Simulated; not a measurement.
Input:

Input:
```yaml
crystal:
  periodic: [false, false, false]
  atoms:
    - {symbol: Sb, position_ang: [0.03761511, -0.02343339, 0.35166638]}
    - {symbol: F, position_ang: [0.65470262, 1.33207423, -0.99347740]}
    - {symbol: F, position_ang: [-0.86785490, -1.19928501, -0.99929873]}
basis:
  gaussian:
    orbitals: def2-SVPD
total_charge: -1
magnetization: {spin_polarized: false}
correlation: {method: ccsd_t, electrons: outside_noble_gas}
output: {forces: true}
```

**Question.** What final total energy does it print?

**Answer.** -438.56821 Eh (CCSD(T)/def2-SVPD). The basis has 78 functions.
